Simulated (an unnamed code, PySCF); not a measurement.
Species: B2H6 (charge 0, singlet). 
Coordinates optimised at B3LYP-D3(BJ)/def2-TZVP (unnamed code):
```
B
H 1 1.1863
H 1 1.1863 2 121.75
H 1 1.3121 2 109.03 3 128.25
B 4 1.3121 1 84.12 2 112.47
H 5 1.1863 4 109.03 1 112.47
H 5 1.1863 6 121.75 4 -128.25
H 5 1.3121 6 109.03 4 103.51
```
Charge 0, spin multiplicity 1.

Wanted: vertical triplet-singlet gap (E(triplet) - E(singlet); each state is the SCF solution reached for its spin; for the triplet the Hartree-Fock reference is unstable and T1 is 0.014), in kJ/mol. Valence correlation only, unless marked. Open shells are spin-unrestricted. No spin-orbit coupling. Non-relativistic. CBS(X,Y): correlation extrapolated as X^-3; Hartree-Fock from the larger set. The program attaches cautions to a run behind CCSD/aug-cc-pVDZ: other roots. The program attaches cautions to a run behind CCSD(T)/def2-SVPD: other roots.

```csv
level,program,vertical triplet-singlet gap (kJ/mol)
HF/aug-cc-pVTZ,unnamed code,717.6
HF/aug-cc-pVQZ,unnamed code,717.6
HF/def2-QZVPPD,unnamed code,717.7
RI-HF/def2-TZVPPD,unnamed code,717.8
SVWN5/def2-TZVPD,unnamed code,529.3
PBE/def2-TZVPD,unnamed code,543.8
r2SCAN/def2-TZVPD,unnamed code,562.4
B3LYP/def2-TZVPD,unnamed code,599.5
PBE0/def2-TZVPD,unnamed code,591.9
BHLYP/def2-TZVPD,unnamed code,657.2
M06-2X/def2-TZVPD,PySCF,645.4
CAM-B3LYP/def2-TZVPD,unnamed code,627.3
wB97M-V/def2-TZVPD,unnamed code,640.5
wB97X-V/def2-TZVPD,unnamed code,652.4
B2PLYP/def2-TZVPD,unnamed code,628.2
RI-MP2/aug-cc-pVQZ,unnamed code,700.4
RI-MP2/def2-QZVPPD,unnamed code,700.9
"RI-MP2/CBS(def2-TZVPPD,def2-QZVPPD)",unnamed code,701.4
CCSD/aug-cc-pVDZ,unnamed code,670.8
CCSD(T)/def2-SVPD,unnamed code,659.6
```
